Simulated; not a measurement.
fac-MnBr3(THF)3 (C12H24Br3MnO3) was relaxed with r2SCAN-D4 (def2-SVP) in these states: charge -1 sextet, neutral quintet, neutral singlet. The geometries follow in no particular order.

Single mean-field runs in def2-SVP are fitted with def2-universal-jkfit.

A:

```
atom    x (Å)    y (Å)    z (Å)
 Mn1  -0.9475  -0.0978  -1.5106
 Br2  -0.5842   1.9773  -3.0217
  O3  -0.5041  -1.6335   0.2811
  C4   0.8315  -2.1185   0.4862
  C5   0.6622  -3.4768   1.1527
  C6  -0.5910  -3.9884   0.4409
  C7  -1.4442  -2.7293   0.3630
  H8   1.3805  -1.3774   1.0899
  H9   1.3250  -2.2191  -0.4971
 H10   1.5454  -4.1237   1.0202
 H11   0.4761  -3.3633   2.2372
 H12  -0.3346  -4.3093  -0.5831
 H13  -1.0982  -4.8152   0.9634
 H14  -2.1006  -2.6874  -0.5191
 H15  -2.0629  -2.5844   1.2712
Br16  -0.3167  -2.1760  -2.9294
 O17  -1.0461   1.3023   0.4464
 C18  -1.4065   0.7258   1.7105
 C19  -2.0371   1.8635   2.5014
 C20  -2.7710   2.6109   1.3881
 C21  -1.7661   2.5397   0.2470
 H22  -0.4997   0.2979   2.1679
 H23  -2.1370  -0.0835   1.5333
 H24  -2.6986   1.5002   3.3047
 H25  -1.2607   2.5057   2.9568
 H26  -3.6783   2.0547   1.0992
 H27  -3.0476   3.6452   1.6484
 H28  -2.2242   2.5137  -0.7522
 H29  -1.0362   3.3723   0.2799
Br30  -3.4956  -0.2494  -1.0536
 O31   1.3724   0.3104  -1.0168
 C32   1.7490   1.5107  -0.3256
 C33   3.1718   1.8039  -0.7815
 C34   3.1025   1.3514  -2.2399
 C35   2.2611   0.0879  -2.1357
 H36   1.6424   1.3362   0.7576
 H37   1.0629   2.3214  -0.6282
 H38   3.4422   2.8652  -0.6569
 H39   3.9008   1.1930  -0.2176
 H40   2.5525   2.0974  -2.8374
 H41   4.0867   1.1713  -2.7012
 H42   1.6477  -0.1182  -3.0248
 H43   2.8759  -0.8068  -1.9148
```

B:

```xyz
43

Mn   -0.859    1.242   -0.417
Br   -0.738    2.027   -2.678
O    -0.766    0.165    1.379
C    -1.228   -1.211    1.433
C    -1.415   -1.498    2.910
C    -1.958   -0.158    3.403
C    -1.103    0.837    2.639
H    -0.473   -1.840    0.939
H    -2.180   -1.277    0.880
H    -2.098   -2.343    3.084
H    -0.448   -1.730    3.391
H    -3.014   -0.045    3.106
H    -1.883   -0.019    4.492
H    -1.613    1.778    2.397
H    -0.153    1.064    3.153
Br   -3.221    1.264   -0.141
O     1.258    1.104   -0.343
C     1.936    0.679    0.861
C     3.401    0.977    0.605
C     3.299    2.295   -0.159
C     2.102    2.058   -1.064
H     1.704   -0.383    1.029
H     1.550    1.273    1.708
H     3.980    1.048    1.539
H     3.855    0.192   -0.025
H     3.076    3.120    0.539
H     4.206    2.554   -0.725
H     1.508    2.960   -1.262
H     2.371    1.586   -2.025
Br   -0.506    3.401    0.555
O    -0.937   -0.663   -1.279
C     0.299   -1.265   -1.732
C    -0.137   -2.443   -2.583
C    -1.375   -1.865   -3.269
C    -2.037   -1.083   -2.147
H     0.893   -1.533   -0.846
H     0.853   -0.516   -2.324
H     0.649   -2.763   -3.283
H    -0.406   -3.306   -1.949
H    -1.071   -1.174   -4.073
H    -2.042   -2.628   -3.698
H    -2.566   -0.183   -2.483
H    -2.716   -1.699   -1.534
```

C:

```xyz
43

Mn    0.855    1.198   -0.801
Br    1.806    2.986    0.447
O     0.027   -0.508   -1.658
C     0.420   -1.822   -1.174
C    -0.041   -2.772   -2.263
C     0.251   -1.951   -3.518
C    -0.188   -0.556   -3.110
H    -0.052   -1.971   -0.193
H     1.517   -1.832   -1.061
H     0.498   -3.731   -2.227
H    -1.121   -2.978   -2.170
H     1.333   -1.950   -3.726
H    -0.279   -2.306   -4.414
H     0.398    0.252   -3.566
H    -1.261   -0.368   -3.279
Br    2.923    0.601   -2.055
O    -1.132    1.125    0.443
C    -2.250    0.374   -0.074
C    -3.471    0.951    0.623
C    -3.086    2.427    0.713
C    -1.609    2.348    1.064
H    -2.075   -0.694    0.134
H    -2.302    0.526   -1.166
H    -4.399    0.769    0.059
H    -3.590    0.517    1.631
H    -3.205    2.911   -0.271
H    -3.666    2.994    1.456
H    -1.016    3.187    0.675
H    -1.443    2.262    2.154
Br   -0.490    2.687   -2.244
O     1.458   -0.119    0.934
C     0.724   -0.135    2.180
C     1.660   -0.796    3.177
C     3.010   -0.253    2.716
C     2.880   -0.312    1.203
H    -0.224   -0.668    2.014
H     0.498    0.907    2.469
H     1.408   -0.540    4.218
H     1.625   -1.895    3.074
H     3.130    0.794    3.041
H     3.872   -0.830    3.084
H     3.440    0.469    0.671
H     3.168   -1.295    0.790
```

Judge from the bond lengths which geometry belongs to which state (an estimate).

A is the charge -1 sextet (Mn1–O3 2.401 Å, Mn1–O31 2.407 Å, Mn1–O17 2.408 Å); B is the neutral singlet (Mn1–O3 2.096 Å, Mn1–O31 2.092 Å, Mn1–O17 2.123 Å); C is the neutral quintet (Mn1–O3 2.081 Å, Mn1–O31 2.260 Å, Mn1–O17 2.345 Å).

The restricted singlet is unstable towards broken spin symmetry in Hartree–Fock (as tested in another run); at r2SCAN-D4/def2-SVP this wasn't settled. At r2SCAN-D4/def2-SVP the charge 0 quintet is spin-contaminated (final ⟨S²⟩ up to 6.19, 6.00 for a pure state). At PBE0-D4/def2-TZVP a quintet lies 2.88 eV below the neutral singlet. The name describes the quintet; other states may take another shape.

Timing: 3 timed runs behind this (r2SCAN-D4/def2-SVP relaxation; inputs of 43 atoms) took 52 to 94 s of wall time each, on one NVIDIA H100 GPU, with 2 threads of AMD EPYC 7R13. Launch command: `dft run in.yaml --threads 2 --pin off --events-out ev --progress --plain --max-ram 22528MiB --backend cuda --devices 0, --max-vram 18GiB`. The hosts and some GPUs were shared, so the times are rough. The program was a development build.
